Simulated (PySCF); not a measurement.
## Spinor energies of Ra⁵⁸⁺ (radium, charge +58)

Start: [Ar] 3d10 4s2. Calculated with PySCF 2.14 in an even-tempered Gaussian basis (16 s from 9.9 bohr⁻², ratio 2.8; 13 p from 13 bohr⁻², ratio 2.8; 8 d from 23 bohr⁻², ratio 2.8; 4 f from 51 bohr⁻², ratio 3): generalised Hartree-Fock with the X2C-1e Hamiltonian and a Gaussian nucleus; one run each with spin-orbit coupling (SO) switched off, then screened by Boettger's factors.

| spinor shell | electrons | ε, spin-free (eV) | ε, screened SO (eV) | weight of nominal j (screened SO) | rms radius, screened SO (bohr) |
| --- | --- | --- | --- | --- | --- |
| 1s1/2 | 2 | -108028.9 | -107973.3 | 1.000 | 0.0163 |
| 2s1/2 | 2 | -22794.4 | -22777.8 | 1.000 | 0.0659 |
| 2p1/2 | 2 | -19784.6 | -22048.0 | 1.000 | 0.0554 |
| 2p3/2 | 4 | -19784.6 | -18954.7 | 1.000 | 0.0644 |
| 3s1/2 | 2 | -8100.4 | -8095.8 | 1.000 | 0.166 |
| 3p1/2 | 2 | -7233.6 | -7776.0 | 1.000 | 0.158 |
| 3p3/2 | 4 | -7233.6 | -7030.4 | 1.000 | 0.174 |
| 3d3/2 | 4 | -6451.1 | -6544.1 | 1.000 | 0.150 |
| 4s1/2 | 2 | -3937.0 | -3936.0 | 1.000 | 0.342 |

**Question.** Where does 3d5/2 lie, and what is the 3d spin-orbit splitting (screened SO)?

**Answer.** At -6387.9 eV, 156.17 eV above 3d3/2.

| quantity | spin-free | screened SO |
| --- | --- | --- |
| E (hartree) | -22184.65481 | -22243.56476 |
| M_J | 0 | 0 |
| ⟨J²⟩ | 0.000 | 0.000 |
| ⟨L²⟩ | 0.000 | 0.137 |
| ⟨S²⟩ | 0.000 | 0.137 |

Breit and QED terms are absent; they matter most for the inner s and p1/2 levels.

Densities and radii are taken from the X2C orbitals without a picture-change correction, which distorts them close to the nucleus.

Without spin-orbit coupling the j labels of p, d and f shells carry no meaning; the spin-free column gives the mean over the occupied spinors of each nl shell.
